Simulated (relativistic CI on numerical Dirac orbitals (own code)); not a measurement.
# Energy levels of No LXIV

Method of calculation: Dirac-Coulomb-Breit CI, separate exchange-only KLI orbitals for each configuration, QED by a radiative potential, unscaled Slater integrals (own radial code, finite nucleus).

Configuration list (outside the closed core [Ar] 3d10): 4s2 4p6 4d3, 4s2 4p6 4d2 4f, 4s2 4p5 4d4, 4s 4p6 4d4, 4s 4p6 4d3 4f, 4s2 4p6 4d 4f 5s, 4s2 4p6 4d2 5s, 4s2 4p6 4d2 5p, 4s2 4p6 4d2 5d, 4s2 4p5 4d3 5s, 4s2 4p6 4d 4f2, 4s2 4p6 4f3, 4s 4p6 4d 4f3, 4s2 4p6 4f2 5s, 4s2 4p6 4f2 5p, 4s2 4p6 4d 5s2, 4s2 4p6 4f 5s2, 4s 4p6 4d 4f 5s2, 4s2 4p6 5s2 5p. Double excitations out of closed p, d and f shells are left out; levels of such configurations are missing from the list, as are those of other unlisted configurations, and high levels can miss mixing partners. These lack a partner that the ground configuration has and come out too high: 4s2 4p6 4d2 5d, 4s2 4p5 4d3 5s.

The lowest level is 4s2 4p6 4d3 2D_3/2, with 43 % of that term; Hund's rules for 4s2 4p6 4d3 give 4F with J = 3/2, of which the calculation keeps J, while another term leads.

| No. | Configuration | Term | J | E (Ry) | % | Lifetime (s) | jj configuration (%) |
| --- | --- | --- | --- | --- | --- | --- | --- |
| 1 | 4s2 4p6 4d3 | 2D | 3/2 | 0.0000 | 43 |  | 4d3/2^3 (100) |
| 2 | 4s2 4p6 4d3 | 4F | 5/2 | 6.9327 | 78 | 1.08e-07 | 4d3/2^2 4d5/2 (100) |
| 3 | 4s2 4p6 4d3 | 4P | 3/2 | 7.1766 | 38 | 1.39e-07 | 4d3/2^2 4d5/2 (100) |
| 4 | 4s2 4p6 4d3 | 2H | 9/2 | 7.4371 | 50 |  | 4d3/2^2 4d5/2 (100) |
| 5 | 4s2 4p6 4d3 | 4P | 1/2 | 7.4383 | 55 | 3.74e-07 | 4d3/2^2 4d5/2 (100) |
| 6 | 4s2 4p6 4d3 | 2G | 7/2 | 7.4544 | 51 | 6.32e-05 | 4d3/2^2 4d5/2 (99) |
| 7 | 4s2 4p6 4d3 | 2D | 5/2 | 8.5768 | 52 | 1.74e-06 | 4d3/2^2 4d5/2 (99) |
| 8 | 4s2 4p6 4d3 | 4F | 7/2 | 14.2635 | 73 | 6.47e-08 | 4d3/2 4d5/2^2 (100) |
| 9 | 4s2 4p6 4d3 | 4F | 9/2 | 14.5331 | 47 | 1.09e-07 | 4d3/2 4d5/2^2 (100) |
| 10 | 4s2 4p6 4d3 | 4P | 3/2 | 14.6961 | 40 | 6.02e-08 | 4d3/2 4d5/2^2 (100) |
| 11 | 4s2 4p6 4d3 | 2P | 1/2 | 14.8455 | 55 | 8.82e-08 | 4d3/2 4d5/2^2 (100) |
| 12 | 4s2 4p6 4d3 | 4P | 5/2 | 14.8568 | 48 | 1.02e-07 | 4d3/2 4d5/2^2 (99) |
| 13 | 4s2 4p6 4d3 | 2H | 11/2 | 14.9881 | 100 | 2.90e-07 | 4d3/2 4d5/2^2 (100) |
| 14 | 4s2 4p6 4d3 | 2F | 7/2 | 15.3481 | 73 | 2.29e-07 | 4d3/2 4d5/2^2 (100) |
| 15 | 4s2 4p6 4d3 | 2F | 5/2 | 15.3618 | 46 | 1.75e-07 | 4d3/2 4d5/2^2 (99) |
| 16 | 4s2 4p6 4d3 | 2D | 3/2 | 16.2889 | 85 | 1.41e-07 | 4d3/2 4d5/2^2 (99) |
| 17 | 4s2 4p5 4d4 | 4P° | 3/2 | 19.8825 | 20 | 3.16e-11 | 4p3/2^3 4d3/2^4 (98) |
| 18 | 4s2 4p6 4d3 | 2G | 9/2 | 21.8561 | 46 | 5.81e-08 | 4d5/2^3 (100) |
| 19 | 4s2 4p6 4d3 | 2P | 3/2 | 22.4330 | 46 | 5.65e-08 | 4d5/2^3 (99) |
| 20 | 4s2 4p6 4d3 | 2D | 5/2 | 22.8833 | 56 | 5.19e-08 | 4d5/2^3 (99) |
| 21 | 4s2 4p5 4d4 | 4D° | 5/2 | 26.4003 | 29 | 3.44e-11 | 4p3/2^3 4d3/2^3 4d5/2 (98) |
| 22 | 4s2 4p5 4d4 | 4P° | 1/2 | 26.8331 | 27 | 2.02e-11 | 4p3/2^3 4d3/2^3 4d5/2 (99) |
| 23 | 4s2 4p5 4d4 | 2D° | 3/2 | 26.9019 | 26 | 3.96e-11 | 4p3/2^3 4d3/2^3 4d5/2 (99) |
| 24 | 4s2 4p5 4d4 | 2F° | 7/2 | 26.9058 | 25 | 3.92e-11 | 4p3/2^3 4d3/2^3 4d5/2 (97) |
| 25 | 4s2 4p5 4d4 | 4F° | 9/2 | 26.9266 | 27 | 4.20e-11 | 4p3/2^3 4d3/2^3 4d5/2 (98) |
| 26 | 4s2 4p5 4d4 | 2H° | 11/2 | 27.1786 | 30 | 8.58e-11 | 4p3/2^3 4d3/2^3 4d5/2 (99) |
| 27 | 4s2 4p5 4d4 | 2G° | 7/2 | 27.3043 | 21 | 2.55e-11 | 4p3/2^3 4d3/2^3 4d5/2 (97) |
| 28 | 4s2 4p5 4d4 | 2F° | 5/2 | 27.5416 | 24 | 2.45e-11 | 4p3/2^3 4d3/2^3 4d5/2 (97) |
| 29 | 4s2 4p5 4d4 | 4D° | 3/2 | 27.8016 | 21 | 2.36e-11 | 4p3/2^3 4d3/2^3 4d5/2 (96) |
| 30 | 4s2 4p5 4d4 | 4D° | 5/2 | 27.9203 | 22 | 1.63e-11 | 4p3/2^3 4d3/2^3 4d5/2 (96) |

Energies count from the lowest computed level; ° marks odd parity; lifetimes are radiative, by E1, M1, E2, M2, E3 decay to levels of this space only; some are left blank where a channel outside the calculation adds to the decay or the decay crosses a small, uncertain gap. Filled j subshells are mostly left out of the jj labels.

The mean weight of the leading LS term, summed over parents, in these 30 levels is 45 %, and that of the leading jj configuration (from the same eigenvectors) 99 %, so jj coupling describes them better and the LS labels are nominal.

At this charge energies of transitions that change n are usually good to better than 1 %, and those within a shell (Δn = 0) to a few per cent.

LS names give the leading component of a level, which can be under half, so a name can repeat, a term be missing and a line seem to break the LS rules.

The calculation behind this took 1.7 s (wall time) on one thread of Intel Xeon Platinum 8375C (Ice Lake). The host was shared with other jobs, which can slow a run.
